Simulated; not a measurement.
Results of a calculation; reference values are marked as such.
Species: neutral bromine. Configuration: [Ar] 3d10 4s1.75 4p5.25 (fractional occupations, a model configuration). Level of theory: Dirac Kohn-Sham, BLYP, spin-unpolarised, spherical densities, point nucleus; open shells fill j = l - 1/2 first (a radial shooting solver on a logarithmic mesh with Libxc functionals).

X-ray form factor f0, the Fourier transform of the density (f0(0) = 35):

| sin(theta)/lambda (1/angstrom) | f0 (electrons) |
|---|---|
| 0.05 | 34.281 |
| 0.1 | 32.430 |
| 0.15 | 30.079 |
| 0.2 | 27.742 |
| 0.25 | 25.654 |
| 0.3 | 23.847 |
| 0.4 | 20.841 |
| 0.5 | 18.265 |
| 0.6 | 15.925 |
| 0.8 | 12.005 |
| 1 | 9.286 |
| 1.25 | 7.304 |
| 1.5 | 6.227 |
| 2 | 4.928 |

Run time: the calculation behind this took 0.1 s on one thread (processor not recorded).
